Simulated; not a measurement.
PBE against PBE0 for Cl2H6Si3, multiplicity 1. Each level is taken at its own relaxed geometries (where no basis is named, def2-TZVP; DFT functionals carry a dispersion term only where D3 is named).

The structure compared is the lowest at PBE0 among those that both levels reach and that pass the checks made (modes over 15 cm⁻¹, clear bonding, no singlet with degenerate open orbitals and, where defined, T1 under 0.022 for singlets or 0.03 for open shells and <S²> within 0.1 of the pure value). Its geometry at PBE0:

```xyz
11

Si     1.8910    -0.6885    -0.1106
Cl    -3.3497     1.4104     0.2574
Cl    -2.2397    -1.3551    -1.2638
Si    -1.8818    -0.0258     0.2625
Si     0.2179     0.9504    -0.0542
H      3.2250    -0.0463    -0.2483
H      1.6655    -1.6022    -1.2600
H      1.8622    -1.4748     1.1513
H     -2.0191    -0.7787     1.5305
H      0.1739     1.7098    -1.3330
H      0.4550     1.9005     1.0682
```
Charge 0, spin multiplicity 1.

```tsv
quantity	PBE	PBE0	PBE − PBE0
Cl[SiH2][SiH2][SiH2]Cl (Cs) above [SiH3][SiH2][SiH](Cl)Cl (C1) (kcal/mol)	2.8	2.5	+0.3
[SiH3][Si@H](Cl)[SiH2]Cl (C1) above [SiH3][SiH2][SiH](Cl)Cl (C1) (kcal/mol)	2.8	2.7	+0.1
[SiH3][Si]([SiH3])(Cl)Cl (C2v) above [SiH3][SiH2][SiH](Cl)Cl (C1) (kcal/mol)	1.0	1.3	-0.3
mean Cl–Si bond (Å)	2.071	2.055	+0.017
mean Si–H bond (Å)	1.496	1.486	+0.009
mean Si–Si bond (Å)	2.349	2.340	+0.009
highest mode (cm⁻¹)	2180	2244	-64
harmonic zero-point energy (kcal/mol)	33.00	34.11	-1.11
```

Energy differences are electronic, without zero-point terms. The ab initio and DFT runs are restricted. Only some starts were tried; other isomers or loose complexes may lie lower. Modes are matched by rank, not by symmetry. 

PBE0 is itself an approximate functional, so these are differences between two approximations. Differences are taken before rounding.
Bonds are judged by distance (1.2 times the sum of covalent radii, 1.32 for bridging hydrogen, 1.5 where pieces are held stiffly; atoms across a flat four-ring of two O, N, S or halogen bridges, and doubly bridged s-block atoms, are not joined).
